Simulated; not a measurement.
Reactions of C₂H₇Al (`[CH3][AlH][CH3]`).

Program: an electronic-structure code. Geometries: PBE0-D4/def2-TZVP. ΔE: electronic, gas phase. CBS: MP2 limit from def2 TZ/QZ plus the TZ coupled-cluster correction, frozen cores. This one scheme is used for every species, atoms too. Functionals use def2-TZVPP. No spin–orbit coupling; open shells (•) take unrestricted orbitals. Spin–orbit coupling would lower the free atoms: a little for Cl. For Ge, Se outer-core shells are correlated without core-valence functions, so the limit isn't a true one: a few kJ/mol of doubt a bond, and 10 to 20 or more in all where bonds break to atoms. Scalar relativity is left out up to krypton. Each species was taken in one conformer, which may not be the lowest.

```tsv
reaction	PBE-D4 (kJ/mol)	HF/CBS(def2) (kJ/mol)	PBE0-D4 (kJ/mol)
`[CH3][AlH][CH3]` + `C[SiH2]N` → `[CH3][AlH][NH][SiH2]C` + CH₄	-113	-120	-114
`[CH3][AlH][CH3]` + `[OH][AlH][Cl]` → `C[O][AlH][Cl]` + `[CH3][AlH2]`	101	83	101
`[CH3][AlH][CH3]` + `C[SeH]` → `[CH3][AlH][Se]C` + CH₄	-131	-130	-133
`[CH3][AlH][CH3]` + Cl• → `[CH2][AlH][CH3]`• + HCl	-17	-2	-14
`[CH3][AlH][CH3]` + `C=N` → `[CH3][AlH][CH]=N` + CH₄	0	2	2
`[CH3][AlH][CH3]` + CH₃SH → `[CH3][AlH][S]C` + CH₄	-124	-120	-124
`[CH3][AlH][CH3]` + `NBO` → `[CH3][AlH][O]BN` + CH₄	-143	-168	-145
`[CH3][AlH][CH3]` + `[SH][GeH3]` → `[CH3][AlH][S][GeH3]` + CH₄	-136	-135	-139
`[CH3][AlH][CH3]` + HCl → `[CH3][AlH][Cl]` + CH₄	-175	-196	-179
`[CH3][AlH][CH3]` + `O[SiH](F)F` → `[CH3][AlH][O][SiH](F)F` + CH₄	-169	-199	-173
```

Give the CCSD(T)/CBS values in the same order. (Estimate.)

Computed: -120, 105, -134, -12, 0, -124, -154, -140, -182, -182 kJ/mol.

Largest T1 diagnostic: 0.012, for `[CH3][AlH][O]BN`.

Wall times of runs on species here (2 to 15 atoms): PBE-D4/def2-TZVPP single point (22 runs), 0.25 to 3.7 s each; PBE0-D4/def2-TZVPP single point (22 runs), 0.2 to 4.7 s each; PBE0-D4/def2-TZVP relaxation (22 runs), 0.65 s to 3.1 min each; CCSD(T)/def2-TZVPP single point (22 runs), 0.25 s to 3.5 min each; PBE0-D4/def2-TZVP vibrational analysis (20 runs), 1.5 s to 4.1 min each. They ran on 2 to 4 threads of various Arm Neoverse and Intel Xeon processors (where recorded). Some hosts were shared, and the program was a development build.
